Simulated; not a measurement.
Results of a calculation; reference values are marked as such.
All-electron atom: Sg I in [Rn] 5f11 6d7 7s2 (not the ground configuration). Code: a radial shooting solver on a logarithmic mesh with Libxc functionals. Model: scalar-relativistic Kohn-Sham, PBE, spin-unpolarised, spherical densities, finite nucleus; Fermi nuclear charge, rms radius 5.97 fm (estimated from 0.836 A^(1/3) + 0.57 fm).

Normalised radial functions P(r) = r R(r), r in bohr:

```
   r/bohr * 5p, o 7s (the largest magnitude, 1.47, reaches the edge; | marks zero, & curves that meet)
0.0006463                             *o
 0.000883                             *o
 0.001216                             *o
 0.001661                             *o
 0.002269                             |&
   0.0031                             |&
 0.004236                             |o*
 0.005787                             |o *
 0.007969                             |o  *
  0.01089                             o     *
  0.01487                            o|      *
  0.02032                            o|        *
  0.02776                           o |        *
  0.03792                            o|     *
  0.05222                           * o
  0.07135                   *         | o
  0.09747                 *           | o
   0.1332                          *  o
   0.1819                          o  |            *
   0.2485                           o |               *
   0.3422                         *   |  o
   0.4676   *                         |  o
   0.6388  *                       o  |
   0.8727                *      o     |
    1.192                          * o|
    1.642                             *       o
    2.243                             *            o
    3.064                             *          o
    4.186                             *     o
    5.719                             * o
    7.813                             *o
```

5p: eigenvalue -393.18 eV, 3 radial nodes at r = 0.0492, 0.140, 0.326 bohr, <r> = 0.577 bohr, 90 % of the charge inside 0.817 bohr. 7s: eigenvalue -7.486 eV, 6 radial nodes at r = 0.0116, 0.0496, 0.128, 0.278, 0.569, 1.25 bohr, <r> = 2.82 bohr, 90 % of the charge inside 4.15 bohr.

Time and hardware: the calculation behind this took 0.2 s on one thread (processor not recorded).
